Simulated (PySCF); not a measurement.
allene (C$_{3}$H$_{4}$), singlet, geometry from GFN2-xTB; PBE/6-31G run with PySCF.

A correct input:

Input for PySCF:
```python
from pyscf import gto, scf, dft

mol = gto.Mole()
mol.atom = '''
    C    -0.000000   -0.000000    0.000000
    C    -0.024285   -0.007976    1.293233
    C     0.024285    0.007976   -1.293233
    H    -0.022800    0.905211    1.866297
    H    -0.047072   -0.928159    1.854534
    H     0.951478   -0.000770   -1.843280
    H    -0.881606    0.023718   -1.877551
'''
mol.basis = '6-31g'
mol.charge = 0
mol.spin = 0
mol.verbose = 4
mol.build()

mf = dft.RKS(mol)
mf.xc = 'pbe'
mf.kernel()
mf.analyze()
```

It converges to -116.46887 Eh.

Edit:
```diff
 mol.spin = 0
+mol.max_memory = 4
 mol.build()
```

**Question.** What happens when this is run?

**Answer.** max_memory was typed in GB, but PySCF reads MB. The program accepts it and gives the same energy as the correct input, -116.46887 Eh, so here the slip does no harm.

Edit:
```diff
 mol.atom = '''
-    C    -0.000000   -0.000000    0.000000
-    C    -0.024285   -0.007976    1.293233
-    C     0.024285    0.007976   -1.293233
-    H    -0.022800    0.905211    1.866297
-    H    -0.047072   -0.928159    1.854534
-    H     0.951478   -0.000770   -1.843280
-    H    -0.881606    0.023718   -1.877551
+C    -0.00000000   -0.00000000    0.00000000
+C    -0.02428489   -0.00797595    1.29323327
+C     0.02428489    0.00797595   -1.29323327
+H    -0.02279966    0.90521058    1.86629685
+Hh    -0.04707169   -0.92815861    1.85453385
+H     0.95147753   -0.00077006   -1.84327965
+H    -0.88160618    0.02371808   -1.87755105
 '''
```

**Question.** Predict the outcome of the edited job.

**Answer.** The element symbol of atom 5 was typed as Hh. The program stops before any SCF cycle: `RuntimeError: Unsupported atom symbol HH`.

Edit:
```diff
 mol.charge = 0
-mol.spin = 0
+mol.spin = 2
 mol.build()
-mf = dft.RKS(mol)
+mf = dft.UKS(mol)
 mf.xc = 'pbe'
```

**Question.** What happens when this is run?

**Answer.** The spin was typed as 2, another state of the same parity. The run ends without an error, but with the wrong result: -116.27381 Eh against -116.46887 Eh for the correct input (122.4 kcal/mol). Signs: electrons (alpha, beta) 12, 10 in place of 11, 11; <S^2> 2.01 in place of 0.00.

Edit:
```diff
 mf = dft.RKS(mol)
-mf.xc = 'pbe'
+mf.xc = 'peb'
 mf.kernel()
```

**Question.** What does the program do after this edit?

**Answer.** The functional is misspelt as peb. The program stops before any SCF cycle: `KeyError: "LibXCFunctional: name 'PEB' not found."`.
